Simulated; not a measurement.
The numbers below are computed, except where a source is named.
Ionisation of neutral francium, [Rn] 7s1, to Fr+, [Rn], under several functionals. Scalar-relativistic Kohn-Sham, spin-polarised, spherical densities, finite nucleus; open shells are filled with parallel spins first (spin-orbit coupling, left out, can overturn this in heavy ions); a radial shooting solver on a logarithmic mesh with Libxc functionals.

functional	E(Fr) (hartree)	Exc (hartree)	IE (eV)	-e(HOMO) (eV)	<r> HOMO (bohr)	IE error (eV)
revPBE	-24248.8623	-428.2066	4.072	2.310	5.493	0.000
exchange-only PBE	-24243.0672	-422.3408	3.912	2.092	5.692	-0.160
LDA (Slater exchange, Perdew-Wang correlation)	-24235.9408	-415.3549	4.296	2.495	5.334	+0.224
exchange-only B88	-24244.8389	-424.1104	3.832	2.096	5.651	-0.241
exchange-only LDA	-24226.7802	-406.1108	3.758	2.042	5.610	-0.315
BP86	-24250.9529	-430.2775	4.235	2.507	5.357	+0.162

NIST Atomic Spectra Database: 4.073 eV (measured). Closest: revPBE. The Delta-SCF values span 0.54 eV, the total energies 24.17 hartree. The highest occupied level is 7s.

Cost: 12 timed runs behind this took 0.3 to 0.35 s of wall time each (median 0.32 s), on one thread (processor not recorded).
